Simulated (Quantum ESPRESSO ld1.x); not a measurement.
All-electron atom: Cf31+ in [Kr] 4d10 4f14 5s2 5p5 (the NIST ground configuration). All-electron calculation, scalar-relativistic Kohn-Sham, revPBE, spin-unpolarised, spherical densities, point nucleus. Program: ld1.x of Quantum ESPRESSO 7.5.

Unscreened Slater integrals over Kohn-Sham orbitals (eV).

\begin{tabular}{lr}
integral & value \\ \hline
F0(5p,5p) & 40.229 \\
F2(5p,5p) & 21.649 \\
F0(5p,5s) & 41.932 \\
G1(5p,5s) & 27.655 \\
F0(5p,4f) & 49.080 \\
F2(5p,4f) & 16.268 \\
G2(5p,4f) & 4.8845 \\
G4(5p,4f) & 4.6217 \\
F0(5p,4d) & 48.765 \\
F2(5p,4d) & 16.778 \\
G1(5p,4d) & 4.7257 \\
G3(5p,4d) & 4.8428 \\
F0(5s,5s) & 44.011 \\
F0(5s,4f) & 52.697 \\
G3(5s,4f) & 6.1348 \\
F0(5s,4d) & 52.325 \\
G2(5s,4d) & 6.4241 \\
F0(4f,4f) & 80.269 \\
F2(4f,4f) & 42.028 \\
F4(4f,4f) & 27.297 \\
F6(4f,4f) & 19.928 \\
F0(4f,4d) & 77.645 \\
F2(4f,4d) & 38.702 \\
F4(4f,4d) & 25.117 \\
G1(4f,4d) & 41.376 \\
G3(4f,4d) & 27.920 \\
G5(4f,4d) & 20.322 \\
F0(4d,4d) & 76.399 \\
F2(4d,4d) & 38.964 \\
F4(4d,4d) & 26.377 \\
\end{tabular}

Derived for the open shells (J is the average intra-shell exchange parameter used in DFT+U). 5p: J = F2/5 = 4.330 eV.

The run behind this took 0.79 s on one thread of Intel Xeon at 2.6 GHz. The host was shared with other jobs, which can slow a run.
